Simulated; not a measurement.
Reaction (cleavage of the Si–Si bond): `O[SiH2][SiH2]Br` + `C#CO` → `C#CO[SiH2]Br` + silanol

Gas-phase electronic energies from the program, PBE0-D4/def2-TZVP geometries. CCSD(T)/CBS is the MP2 limit (def2-TZVPP, def2-QZVPP) plus CCSD(T) − MP2 in def2-TZVPP, frozen cores. This one scheme is used for every species. Functionals use def2-TZVPP. HSE06 is defined as in plane-wave codes. For Br outer-core shells are correlated without core-valence functions, which leaves a few kJ/mol of doubt a bond. Scalar relativity is left out up to krypton. One conformer a species, not always the lowest.

| level | ΔE (kcal/mol) |
| --- | --- |
| r2SCANh-D4 | -21.1 |
| HSE06-D4 | -17.9 |
| PBE-QIDH | -21.7 |
| r2SCANh | -21.3 |
| CCSD/def2-SVP | -21.2 |
| CCSD(T)/def2-SVP | -20.9 |
| CCSD(T)/def2-TZVPP | -23.2 |
| MP2/def2-QZVPP | -25.3 |

**Question.** What does CCSD(T)/CBS give? (An estimate is asked.)

**Answer.** The program gave: -22.8 kcal/mol. The listed levels differ from it by 1.7, 4.9, 1.1, 1.5, 1.6, 1.9, -0.4, -2.5 kcal/mol.

Largest T1 diagnostic among the species: 0.013.

The D4 term adds +0.9 kcal/mol with B3LYP and +0.5 kcal/mol with PBE0; it sums over pairs of atoms, weighted by their polarisabilities, and B3LYP, whose exchange is more repulsive, gets the larger term. From PBE to PBE0 (25 % exact exchange), in def2-TZVPP and without D4, ΔE moves by −1.6 kcal/mol.

B3LYP here is the variant with VWN-RPA as its local correlation; programs differ in this.

CCSD(T)/CBS has its own doubt, a few kJ/mol and more with outer-core shells, so smaller differences from it don't rank the levels.

Wall-clock times of runs on species here (5 to 9 atoms): PBE0-D4/def2-TZVPP single point (4 runs), 0.45 to 3.5 s each on 2 to 4 threads; r2SCANh-D4/def2-TZVPP single point (4 runs), 1 to 5.5 s each on 2 to 4 threads; CCSD(T)/def2-QZVPP single point, 33 s on 4 threads; CCSD(T)/def2-TZVPP single point (4 runs), 2.7 s to 2.5 min each on 2 to 4 threads. They ran on Arm Neoverse V1 or Arm Neoverse V2 (where recorded). Some hosts were shared, so the times are rough. The program was a development build.
